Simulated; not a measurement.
The numbers below are computed, except where a source is named.
Species: the oxygen ion O2+. Configuration: [He] 2s2 2p2.

Level of theory: non-relativistic Kohn-Sham, r2SCAN, spin-unpolarised, spherical densities, point nucleus; meta-GGA in the generalised Kohn-Sham scheme (a radial shooting solver on a logarithmic mesh with Libxc functionals).

Energy parts (hartree):
part                      energy
total                  -73.10448
kinetic                 72.94795
electron-nucleus      -165.47752
Hartree                 26.69999
exchange-correlation    -7.27490

Orbitals (lengths in bohr, moments of r in powers of bohr; r(90%) holds 90 % of the orbital's charge):
| orbital | occ. | eigenvalue (hartree) | r(90%) |
|---|---|---|---|
| 1s | 2 | -20.69413 | 0.356 |
| 2s | 2 | -2.18916 | 1.61 |
| 2p | 2 | -1.58891 | 1.67 |

The highest occupied level is 2p at -43.236 eV. For comparison, the ionisation energy in NIST's Atomic Spectra Database is 54.936 eV (semi-empirical). In exact Kohn-Sham theory the highest level is minus the ionisation energy, but local and semilocal functionals leave it too shallow, through self-interaction and a potential that decays too fast; potentials with the right tail come closer. Summed over all electrons, <r^2> = 5.135 bohr^2, which gives a Langevin (diamagnetic) susceptibility term of -4.07 x 10^-6 cm^3/mol. Virial ratio -V/T = 2.00215.

Beside tabulated values, note that spin-unpolarised runs miss the spin-polarisation part of the exchange energy of open shells.

Cost: the calculation behind this needed 0.06 s of wall time on one thread (processor not recorded).
